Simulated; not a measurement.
Born–Oppenheimer molecular dynamics of BrClH4Si (7 atoms, charge 0, multiplicity 1). It starts at the highest image of a converged band, a first-order saddle point between two minima.

Computed with RKS PBE-D4/def2-SVP.

```yaml
ensemble: NVE (velocity Verlet)
time_step: 0.5 fs
steps_asked: 200
starting_velocities_drawn_for: 300 K
seed: 2721
```

Frames 5 fs apart, positions in Å, forces in eV/Å.

Velocities at 5.0 fs (Å/ps):

```
Si -1.57 1.51 0.38
Br 0.82 -0.06 0.32
H 10.45 11.02 -19.79
H -9.95 10.58 6.60
H 6.16 1.23 -0.03
H 3.19 -20.18 -28.73
Cl -0.88 -1.14 0.18
```

```xyz
7
Properties=species:S:1:pos:R:3:forces:R:3 time_fs=5.0 energy_less_start_eV=0.067 T=196
Si -0.715 -0.150 -0.121 0.01 1.18 -1.00
Br 1.648 -1.281 0.344 0.16 -0.41 0.06
H -0.920 -1.341 -1.005 0.00 -0.19 0.18
H -1.161 -0.131 1.274 -0.14 -0.28 0.48
H -1.487 0.914 -0.901 0.01 -0.29 0.25
H 1.743 0.344 0.126 0.08 0.27 0.14
Cl 0.938 1.711 -0.030 -0.12 -0.27 -0.11
7
Properties=species:S:1:pos:R:3:forces:R:3 time_fs=10.0 energy_less_start_eV=0.119 T=117
Si -0.722 -0.137 -0.122 0.06 0.93 0.05
Br 1.653 -1.282 0.345 0.31 -0.55 0.09
H -0.866 -1.304 -1.072 0.01 -0.07 0.38
H -1.214 -0.117 1.322 0.20 -0.38 -0.51
H -1.471 0.900 -0.881 -0.41 0.18 -0.05
H 1.770 0.281 0.003 0.07 0.28 0.23
Cl 0.933 1.704 -0.029 -0.24 -0.38 -0.20
7
Properties=species:S:1:pos:R:3:forces:R:3 time_fs=15.0 energy_less_start_eV=0.052 T=220
Si -0.730 -0.116 -0.124 0.11 1.11 -0.35
Br 1.658 -1.284 0.347 0.49 -0.29 0.05
H -0.810 -1.287 -1.056 -0.04 -0.08 0.15
H -1.230 -0.190 1.282 0.09 -0.26 -0.01
H -1.537 0.913 -0.862 -0.23 0.02 0.07
H 1.810 0.275 -0.064 -0.05 -0.08 0.36
Cl 0.926 1.695 -0.030 -0.37 -0.41 -0.26
7
Properties=species:S:1:pos:R:3:forces:R:3 time_fs=20.0 energy_less_start_eV=-0.030 T=347
Si -0.736 -0.086 -0.129 -0.13 1.31 -0.63
Br 1.665 -1.288 0.349 0.72 -0.27 0.09
H -0.764 -1.287 -1.008 -0.05 0.02 -0.20
H -1.226 -0.325 1.239 0.01 -0.06 0.41
H -1.653 0.928 -0.824 0.18 -0.29 0.27
H 1.841 0.253 -0.047 -0.04 -0.34 0.35
Cl 0.917 1.683 -0.033 -0.68 -0.38 -0.29
7
Properties=species:S:1:pos:R:3:forces:R:3 time_fs=25.0 energy_less_start_eV=-0.130 T=501
Si -0.744 -0.045 -0.138 -0.15 0.42 0.57
Br 1.674 -1.292 0.352 0.90 -1.13 0.37
H -0.727 -1.276 -1.001 0.01 0.37 -0.26
H -1.209 -0.468 1.262 0.32 0.38 -0.45
H -1.744 0.892 -0.733 -0.12 0.17 -0.02
H 1.868 0.162 0.049 0.20 0.12 0.10
Cl 0.903 1.668 -0.037 -1.15 -0.34 -0.30
7
Properties=species:S:1:pos:R:3:forces:R:3 time_fs=30.0 energy_less_start_eV=-0.277 T=729
Si -0.753 0.001 -0.143 -0.02 0.64 0.12
Br 1.685 -1.300 0.355 0.94 -1.82 0.47
H -0.690 -1.184 -1.057 0.06 0.35 -0.35
H -1.126 -0.530 1.208 0.12 0.30 0.09
H -1.854 0.886 -0.639 -0.02 0.20 -0.01
H 1.940 0.110 0.170 0.28 0.59 -0.02
Cl 0.882 1.651 -0.044 -1.36 -0.27 -0.31
7
Properties=species:S:1:pos:R:3:forces:R:3 time_fs=35.0 energy_less_start_eV=-0.478 T=1039
Si -0.762 0.052 -0.148 -0.22 1.17 -0.55
Br 1.700 -1.313 0.360 1.28 -0.50 0.32
H -0.639 -1.010 -1.191 0.04 0.23 -0.19
H -1.015 -0.528 1.176 -0.09 -0.01 0.50
H -1.960 0.923 -0.544 0.42 -0.09 0.15
H 2.062 0.150 0.289 -0.23 -0.76 0.04
Cl 0.851 1.633 -0.053 -1.20 -0.03 -0.27
7
Properties=species:S:1:pos:R:3:forces:R:3 time_fs=40.0 energy_less_start_eV=-0.669 T=1335
Si -0.773 0.112 -0.156 0.11 0.55 0.17
Br 1.718 -1.328 0.366 1.05 -1.25 0.27
H -0.582 -0.780 -1.363 -0.09 0.13 0.32
H -0.919 -0.516 1.226 -0.08 0.15 -0.56
H -1.988 0.950 -0.421 -0.07 0.13 0.00
H 2.146 0.053 0.414 -0.02 0.00 -0.01
Cl 0.812 1.614 -0.063 -0.91 0.30 -0.19
7
Properties=species:S:1:pos:R:3:forces:R:3 time_fs=45.0 energy_less_start_eV=-0.711 T=1400
Si -0.783 0.177 -0.164 -0.16 0.67 -0.15
Br 1.740 -1.347 0.373 0.73 -1.69 0.10
H -0.547 -0.528 -1.469 -0.23 -0.31 0.30
H -0.845 -0.481 1.176 -0.18 -0.26 -0.19
H -2.023 1.003 -0.294 -0.19 0.09 -0.09
H 2.230 -0.032 0.544 0.19 0.57 0.07
Cl 0.767 1.597 -0.075 -0.17 0.93 -0.04
7
Properties=species:S:1:pos:R:3:forces:R:3 time_fs=50.0 energy_less_start_eV=-0.656 T=1316
Si -0.795 0.249 -0.172 -1.52 0.48 -0.35
Br 1.764 -1.371 0.380 1.24 -0.02 0.32
H -0.565 -0.346 -1.512 -0.30 -0.60 -0.03
H -0.812 -0.507 1.084 -0.21 -0.51 0.24
H -2.089 1.070 -0.187 0.30 -0.23 -0.13
H 2.337 -0.034 0.679 -0.44 -0.94 -0.22
Cl 0.722 1.587 -0.087 0.93 1.83 0.16
7
Properties=species:S:1:pos:R:3:forces:R:3 time_fs=55.0 energy_less_start_eV=-0.675 T=1344
Si -0.820 0.322 -0.183 -2.13 -1.75 0.07
Br 1.791 -1.395 0.388 0.34 -1.55 -0.20
H -0.654 -0.295 -1.547 -0.30 -0.30 0.22
H -0.827 -0.628 1.017 -0.15 0.31 -0.54
H -2.103 1.096 -0.110 -0.08 0.09 -0.12
H 2.373 -0.184 0.779 0.39 0.80 0.26
Cl 0.682 1.589 -0.098 1.93 2.41 0.30
7
Properties=species:S:1:pos:R:3:forces:R:3 time_fs=60.0 energy_less_start_eV=-0.749 T=1459
Si -0.863 0.382 -0.195 -2.36 -2.37 -0.48
Br 1.820 -1.423 0.395 0.75 -0.22 0.20
H -0.812 -0.314 -1.538 -0.11 0.10 0.13
H -0.876 -0.696 0.854 -0.03 0.26 0.08
H -2.132 1.140 -0.060 -0.24 0.28 -0.05
H 2.461 -0.229 0.918 -0.20 -0.35 -0.16
Cl 0.656 1.607 -0.107 2.19 2.30 0.28
```

Of the whole run (100 fs, mean temperature of the second half 1595 K): The conserved energy stayed within 0.057 meV per atom of its start (net change 0.029 meV per atom), so the integration is sound. The kinetic energy rose, since the run started high on the potential surface and went downhill. It ends in pieces (BrH + ClH3Si), so much of that is their flight and rotation, not heat. A run of 0.1 ps of so small a system gives no equilibrium averages. The orbitals stay closed-shell, which can raise the energy where a bond breaks towards radicals; this wasn't checked here.

Run time: 2.9 min on 2 threads of Intel(R) Xeon(R) Platinum 8488C (Sapphire Rapids), with other jobs on the host, peak memory 0.14 GiB.
